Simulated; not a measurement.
Reaction (ligand exchange at a B–O bond): `OB(O)CF` + H–F → `OB(F)CF` + H₂O

Computed with an electronic-structure code on PBE0-D4/def2-TZVP structures; ΔE is electronic, products minus reactants. CBS: MP2 limit from def2 TZ/QZ plus the TZ coupled-cluster correction, frozen cores. This one scheme is used for every species. DFT in def2-TZVPP. B3LYP here is the variant with VWN-RPA as its local correlation; programs differ in this. One conformer a species, not always the lowest.

| level | ΔE (kJ/mol) |
| --- | --- |
| r2SCAN-D4 | -40.4 |
| BHLYP-D4 | -39.2 |
| PBE-QIDH | -36.0 |
| BLYP | -41.0 |
| B3LYP | -40.3 |
| r2SCANh | -40.1 |
| HF/def2-SVP | -40.6 |
| MP2/CBS(def2) | -34.3 |

Q: What does CCSD(T)/CBS give? (An estimate is asked.)

A: The calculation gave: -36.3 kJ/mol. The listed levels differ from it by -4.1, -2.9, 0.3, -4.7, -4.0, -3.8, -4.3, 2.0 kJ/mol.

Largest T1 diagnostic among the species: 0.012.

Leaving LDA and LC-ωPBE aside and taking each functional with its dispersion term where it has one, the values, not all of them listed here, spread over 8.0 kJ/mol, from B97M-V to revPBE-D4. In def2-TZVPP, CCSD(T) changes the Hartree–Fock value by +6.4 kJ/mol (the triples alone add +0.7 kJ/mol) and MP2 changes it by +8.3 kJ/mol.

CCSD(T)/CBS has its own doubt, a few kJ/mol and more with outer-core shells, so smaller differences from it don't rank the levels.

Wall-clock times of runs on species here (2 to 9 atoms): revPBE-D4/def2-TZVPP single point (4 runs), 0.15 to 2.4 s each; PBE0-D4/def2-TZVP vibrational analysis (4 runs), 0.8 s to 2.3 min each. They ran on 2 threads of AMD EPYC 9R45 or Arm Neoverse V1 (where recorded). Some hosts were shared with other jobs. The program was a development build.
